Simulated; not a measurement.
`CC(=O)[O][GeH3]` + `CC#CO` → `CC#C[O][GeH3]` + acetic acid  (ligand exchange at a Ge–O bond)

Computed with an electronic-structure code on PBE0-D4/def2-TZVP structures; ΔE is electronic, products minus reactants. CCSD(T)/CBS adds triple-zeta CCSD(T) − MP2 to the extrapolated MP2 energy (def2 sets, frozen cores). Functionals use def2-TZVPP. B3LYP here is the variant with VWN-RPA as its local correlation; programs differ in this. For Ge outer-core shells are correlated without core-valence functions, which leaves a few kJ/mol of doubt a bond. Scalar relativity is left out up to krypton. Each species was taken in one conformer, which may not be the lowest.

`CC(=O)[O][GeH3]`:

```xyz
11

C    -1.605    0.651    0.988
C    -0.419   -0.112    0.484
O    -0.023   -1.156    0.947
O     0.180    0.475   -0.546
Ge    1.630   -0.467   -1.158
H    -2.048    0.132    1.834
H    -1.297    1.656    1.281
H    -2.338    0.758    0.187
H     1.163   -1.833   -1.661
H     2.078    0.444   -2.307
H     2.679   -0.547   -0.049
```

`CC#CO`:

```xyz
8

C     0.880   -0.589   -0.924
C     0.038    0.079    0.053
C    -0.659    0.628    0.860
O    -1.352    1.278    1.759
H     0.674   -1.662   -0.955
H     0.727   -0.188   -1.929
H     1.937   -0.464   -0.673
H    -2.245    0.919    1.808
```

`CC#C[O][GeH3]`:

Cartesian coordinates in Å:
```
C -1.490 -0.690 1.914
C -0.465 -0.619 0.886
C 0.391 -0.580 0.043
O 1.320 -0.554 -0.859
Ge 1.372 0.897 -1.952
H -1.055 -0.905 2.894
H -2.034 0.255 1.996
H -2.221 -1.474 1.696
H 1.585 2.125 -1.060
H 2.563 0.596 -2.862
H 0.034 0.948 -2.697
```

`CC(=O)O`:

Cartesian coordinates in Å:
```
C 0.207 -0.773 0.531
C -0.171 0.237 -0.505
O -0.513 -0.002 -1.630
O -0.086 1.493 -0.027
H 1.228 -0.587 0.871
H -0.447 -0.674 1.399
H 0.128 -1.773 0.113
H -0.345 2.079 -0.752
```

| level | ΔE (kcal/mol) |
| --- | --- |
| B3LYP-D4 | -1.5 |
| ωB97X-V | -1.0 |
| ωB97M-V | -0.8 |
| B3LYP | -2.0 |
| SCS-MP2/def2-TZVPP | -1.4 |
| CCSD/def2-TZVPP | -1.0 |
| CCSD(T)/def2-TZVPP | -0.8 |
| HF/def2-QZVPP | -2.1 |

(1) What does CCSD(T)/CBS give? (An estimate is asked.)

Largest T1 diagnostic among the species: 0.015.

Answers

(1) The program gave: -0.7 kcal/mol. The listed levels differ from it by -0.8, -0.3, -0.1, -1.3, -0.7, -0.3, -0.1, -1.4 kcal/mol.

In def2-TZVPP, CCSD(T) changes the Hartree–Fock value by +1.3 kcal/mol (the triples alone add +0.2 kcal/mol) and MP2 changes it by +0.7 kcal/mol.

CCSD(T)/CBS has its own doubt, a few kJ/mol and more with outer-core shells, so smaller differences from it don't rank the levels.

Wall times of runs on species here (8 to 11 atoms): PBE0-D4/def2-TZVPP single point (4 runs), 1.1 to 3.6 s each; B97M-V/def2-TZVPP single point (3 runs), 3.1 to 11 s each; wB97X-V/def2-TZVPP single point (4 runs), 2.8 to 9 s each; MP2/def2-QZVPP single point (4 runs), 8.5 to 30 s each; PBE0-D4/def2-TZVP relaxation (4 runs), 12 to 36 s each; CCSD(T)/def2-TZVPP single point (4 runs), 15 s to 5 min each. They ran on 2 to 4 threads of Arm Neoverse V1 or Intel Xeon Platinum 8488C (where recorded). Some hosts were shared, and the program was a development build.
